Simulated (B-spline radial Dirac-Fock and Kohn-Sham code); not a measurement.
**EELS cross sections of the Sg P1 edge**

System: the free seaborgium atom, configuration [Rn] 5f14 6d4 7s2 (predicted ground configuration). Calculated with a radial atomic solver, using the first Born approximation with generalised oscillator strengths from a Dirac-Hartree-Slater potential (longitudinal and transverse terms; continuum final states only, so no white lines or fine structure). The edge is taken at 96.06 eV (orbital energy of the model).

Input of the calculation (task.json; shells as n, l, electrons):

```json
{"items": [{
  "Z": 106,
  "q": 0,
  "cfg": [[1, 0, 2], [2, 0, 2], [2, 1, 6], [3, 0, 2], [3, 1, 6], [3, 2, 10], [4, 0, 2], [4, 1, 6], [4, 2, 10], [4, 3, 14], [5, 0, 2], [5, 1, 6], [5, 2, 10], [5, 3, 14], [6, 0, 2], [6, 1, 6], [6, 2, 4], [7, 0, 2]],
  "A": 269,
  "rrms": 5.9666,
  "do": "eels",
  "beams": [[60, 20], [60, 100], [80, 50], [100, 5], [100, 100], [120, 5], [120, 10], [200, 5], [200, 10], [200, 20], [300, 5], [300, 10], [300, 50], [300, 100]]
}]}
```

Command: `python xray2_run.py task.json out`

Generalised oscillator strength df/dE of the whole subshell in 10⁻³ per eV, against momentum transfer:

```csv
q (1/a₀),10 eV above,40 eV above,80 eV above,300 eV above
0.0400,2.71,1.31,0.706,0.176
0.0527,2.72,1.31,0.707,0.176
0.0695,2.74,1.32,0.709,0.176
0.0916,2.77,1.33,0.713,0.176
0.121,2.83,1.35,0.719,0.176
0.159,2.92,1.38,0.729,0.177
0.210,3.09,1.44,0.748,0.178
0.277,3.38,1.55,0.781,0.179
0.365,3.87,1.73,0.840,0.181
0.481,4.72,2.06,0.951,0.185
0.634,6.13,2.68,1.16,0.193
0.836,8.37,3.83,1.59,0.207
1.10,11.5,5.93,2.49,0.235
1.45,14.6,9.33,4.39,0.296
1.91,14.8,12.9,7.96,0.454
2.52,9.25,11.8,11.9,0.940
3.33,2.27,4.54,9.77,2.56
4.39,0.0834,0.404,3.10,5.73
5.78,0.0365,0.111,0.590,3.14
7.62,0.00526,0.00599,0.0183,0.300
10.0,0.00604,0.0125,0.0211,0.0275
13.2,0.000118,0.000521,0.00237,0.0170
17.5,5.90e-05,7.67e-05,9.81e-05,0.000295
23.0,4.90e-05,8.88e-05,0.000132,0.000396
30.3,1.33e-06,5.14e-06,8.16e-06,2.75e-05
40.0,1.40e-06,2.88e-06,3.97e-06,8.83e-06
```

As q goes to zero the values tend to the optical oscillator strength. At 300 eV above the edge the largest value on this grid is at q = 4.39 per a₀; a free electron at rest would take up the loss of 396 eV at q = 5.40 per a₀, where the Bethe ridge forms once the loss is well above the edge energy.
